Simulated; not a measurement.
Species: K IV. Configuration: [Ne] 3s2 3p4. Calculated with a radial shooting solver on a logarithmic mesh with Libxc functionals: non-relativistic Kohn-Sham, LDA (Slater exchange, Perdew-Wang correlation), spin-unpolarised, spherical densities, point nucleus.

Normalised radial functions P(r) = r R(r), r in bohr:

```
   r/bohr * 3s (the largest magnitude, 0.966, reaches the edge; | marks zero)
 0.005747                             | *
 0.008505                             |  *
  0.01259                             |    *
  0.01848                             |     *
  0.02735                             |      *
  0.04047                             |       *
  0.05942                             |      *
  0.08794                             |  *
   0.1301                         *   |
   0.1911                 *           |
   0.2828              *              |
   0.4185                       *     |
   0.6144                             |           *
   0.9093                             |                          *
    1.346                             |                        *
    1.976                             |           *
    2.924                             |  *
    4.327                             *
    6.353                             *
    9.402                             *
```

3s: eigenvalue -71.861 eV, 2 radial nodes at r = 0.108, 0.483 bohr, <r> = 1.21 bohr, 90 % of the charge inside 1.80 bohr.

Time and hardware: the calculation behind this took 3 s of wall time on one thread (processor not recorded).
